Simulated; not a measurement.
All-electron atom: the hassium ion Hs15+ in [Rn] 5f6 7p1 (not the ground configuration).

Method: Dirac Kohn-Sham, BLYP, spin-unpolarised, spherical densities, finite nucleus; open shells are shared between the two j in proportion to 2j + 1; Fermi nuclear charge, rms radius 5.97 fm (estimated from 0.836 A^(1/3) + 0.57 fm); computed with a radial shooting solver on a logarithmic mesh with Libxc functionals.

Energy parts (hartree):
| part | energy |
|---|---|
| total | -42782.1698 |
| kinetic | 58783.6810 |
| electron-nucleus | -115231.0178 |
| Hartree | 14304.9581 |
| exchange-correlation | -639.7911 |

Orbitals (lengths in bohr, moments of r in powers of bohr; r(max) is where P^2 peaks):
| orbital | occ. | eigenvalue (hartree) | <r^2> | <r^4> | r(max) |
|---|---|---|---|---|---|
| 1s1/2 | 2 | -6387.700 | 0.0001601 | 7.873e-08 | 0.005810 |
| 2s1/2 | 2 | -1284.876 | 0.002289 | 9.694e-06 | 0.03715 |
| 2p1/2 | 2 | -1250.012 | 0.001497 | 5.157e-06 | 0.02481 |
| 2p3/2 | 4 | -925.4392 | 0.002647 | 0.00001386 | 0.03612 |
| 3s1/2 | 2 | -349.7068 | 0.01503 | 0.0003469 | 0.1064 |
| 3p1/2 | 2 | -332.8563 | 0.01319 | 0.0002823 | 0.09710 |
| 3p3/2 | 4 | -255.0330 | 0.01916 | 0.0005755 | 0.1191 |
| 3d3/2 | 4 | -228.5882 | 0.01408 | 0.0003492 | 0.09031 |
| 3d5/2 | 6 | -214.6869 | 0.01561 | 0.0004203 | 0.09580 |
| 4s1/2 | 2 | -106.4108 | 0.06769 | 0.006554 | 0.2354 |
| 4p1/2 | 2 | -98.28388 | 0.06594 | 0.006365 | 0.2298 |
| 4p3/2 | 4 | -76.38430 | 0.09029 | 0.01178 | 0.2703 |
| 4d3/2 | 4 | -63.68176 | 0.08624 | 0.01130 | 0.2564 |
| 4d5/2 | 6 | -60.00457 | 0.09328 | 0.01316 | 0.2670 |
| 4f5/2 | 6 | -43.32949 | 0.08084 | 0.01106 | 0.2193 |
| 4f7/2 | 8 | -42.26073 | 0.08394 | 0.01187 | 0.2238 |
| 5s1/2 | 2 | -35.26285 | 0.2617 | 0.09463 | 0.4701 |
| 5p1/2 | 2 | -31.68648 | 0.2723 | 0.1038 | 0.4754 |
| 5p3/2 | 4 | -25.40518 | 0.3644 | 0.1850 | 0.5505 |
| 5d3/2 | 4 | -20.10738 | 0.4077 | 0.2387 | 0.5696 |
| 5d5/2 | 6 | -19.15372 | 0.4381 | 0.2751 | 0.5906 |
| 6s1/2 | 2 | -14.08800 | 0.9491 | 1.216 | 0.9022 |
| 5f5/2 | 2.57143 | -12.82463 | 0.5538 | 0.4688 | 0.6308 |
| 6p1/2 | 2 | -12.67112 | 1.039 | 1.466 | 0.9381 |
| 5f7/2 | 3.42857 | -12.60701 | 0.5717 | 0.4987 | 0.6413 |
| 6p3/2 | 4 | -10.88836 | 1.349 | 2.454 | 1.076 |
| 7p1/2 | 0.333333 | -6.84708 | 3.186 | 13.40 | 1.713 |
| 7p3/2 | 0.666667 | -6.16078 | 3.910 | 20.09 | 1.915 |

The highest occupied level is 7p3/2 at -167.64 eV. Summed over all electrons, <r^2> = 26.20 bohr^2, which gives a Langevin (diamagnetic) susceptibility term of -20.8 x 10^-6 cm^3/mol. The electron density at the nucleus is 2.461e+07 e/bohr^3.

Cost: the run behind this took 0.18 s of wall time on one thread (processor not recorded).
